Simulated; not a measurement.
Computed with an electronic-structure code.

Basis-set series for `N#[C][GeH2][SH]`. The species carries charge 0 and has multiplicity 1. Geometry: relaxed with PBE0-D4/def2-TZVP. It is one conformer, not always the lowest.

```xyz
7

N    -0.8109   -2.5015   -0.4770
C    -0.2730   -1.4934   -0.3329
Ge    0.5986    0.2117   -0.1039
S    -0.5331    1.4189    1.3540
H     0.6439    0.8568   -1.4900
H     1.9778   -0.0510    0.4960
H    -1.6034    1.5585    0.5538
```

| functional | basis | functions | energy (Eh) | HOMO (eV) | LUMO (eV) |
| --- | --- | --- | --- | --- | --- |
| PBE0-D4 | def2-TZVPP | 194 | -2569.40189 | -8.07 | -1.04 |
| PBE0-D4 | def2-QZVPP | 363 | -2569.46357 | -8.09 | -1.13 |
| ωB97M-V | def2-TZVPP | 194 | -2569.74398 | -10.28 | 0.93 |
| ωB97M-V | def2-QZVPP | 363 | -2569.80362 | -10.31 | 0.66 |

(1) Give the rows for def2-SVP. (An estimate is asked.)

## Answers

(1) The calculation gave: 
```csv
functional,basis,functions,energy (Eh),HOMO (eV),LUMO (eV)
PBE0-D4,def2-SVP,93,-2568.89246,-7.93,-0.84
ωB97M-V,def2-SVP,93,-2569.23233,-10.10,1.23
```

Positive LUMOs are unbound and depend on the basis. Scalar relativity is left out up to krypton.

Wall-clock times of runs on this molecule (7 atoms): PBE0-D4/def2-SVP single point, 0.85 s; B97M-V/def2-TZVPP single point, 4.2 s; wB97M-V/def2-TZVPP single point, 6.5 s; PBE0-D4/def2-TZVP vibrational analysis, 61 s. They ran on 2 threads of Intel Xeon 6975P-C. The hosts were shared with other jobs. The program was a development build.
